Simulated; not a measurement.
No6+, 96 electrons, occupied as [Rn] 5f(5/2: 6, 7/2: 4).

All-electron calculation, Dirac Kohn-Sham, BLYP, spin-unpolarised, spherical densities, finite nucleus; Fermi nuclear charge, rms radius 5.9 fm (estimated from 0.836 A^(1/3) + 0.57 fm). Program: a radial shooting solver on a logarithmic mesh with Libxc functionals.

Energy parts (hartree):
| part | energy |
|---|---|
| total | -36752.6925 |
| kinetic | 48008.8302 |
| electron-nucleus | -97368.6139 |
| Hartree | 13188.3053 |
| exchange-correlation | -581.2142 |

Orbitals (lengths in bohr, moments of r in powers of bohr):
orbital  occ.  eigenvalue (hartree)      <r^2>       <r^4>   <1/r>
1s1/2       2             -5496.565  0.0001930   1.108e-07   149.4
2s1/2       2             -1071.963   0.002789  0.00001418   38.79
2p1/2       2             -1039.437   0.001866   7.779e-06   38.92
2p3/2       4             -801.0393   0.003019  0.00001798   25.71
3s1/2       2             -281.5621    0.01816   0.0005041   13.91
3p1/2       2             -266.2298    0.01609   0.0004170   13.85
3p3/2       4             -209.8405    0.02209   0.0007647   10.34
3d3/2       4             -185.7282    0.01635   0.0004707   10.24
3d5/2       6             -175.0688    0.01792   0.0005550   9.622
4s1/2       2             -78.18869    0.08251    0.009739   5.965
4p1/2       2             -70.97013    0.08107    0.009622   5.864
4p3/2       4             -55.52144     0.1064     0.01640   4.663
4d3/2       4             -44.14881     0.1030     0.01622   4.492
4d5/2       6             -41.43922     0.1106     0.01862   4.272
4f5/2       6             -26.45576    0.09893     0.01686   4.040
4f7/2       8             -25.69378     0.1024     0.01799   3.957
5s1/2       2             -20.62069     0.3327      0.1543   2.723
5p1/2       2             -17.58569     0.3522      0.1756   2.615
5p3/2       4             -13.48674     0.4610      0.3011   2.154
5d3/2       4              -9.03115     0.5460      0.4420   1.942
5d5/2       6              -8.42078     0.5883      0.5138   1.854
5f5/2       6              -3.40641     0.9842       1.691   1.425
5f7/2       4              -3.30207      1.029       1.852   1.391
6s1/2       2              -5.32785      1.475       3.047   1.184
6p1/2       2              -4.33672      1.733       4.277   1.081
6p3/2       4              -3.55025      2.330       7.697  0.8987

The highest occupied level is 5f7/2 at -89.854 eV. For comparison, the ionisation energy in NIST's Atomic Spectra Database is 97 eV (theoretical). In exact Kohn-Sham theory the highest level is minus the ionisation energy, but local and semilocal functionals leave it too shallow, through self-interaction and a potential that decays too fast; potentials with the right tail come closer.

Beside tabulated values, note that spin-unpolarised runs miss the spin-polarisation part of the exchange energy of open shells.

Timing: the run behind this took 0.21 s (wall time) on one thread (processor not recorded).
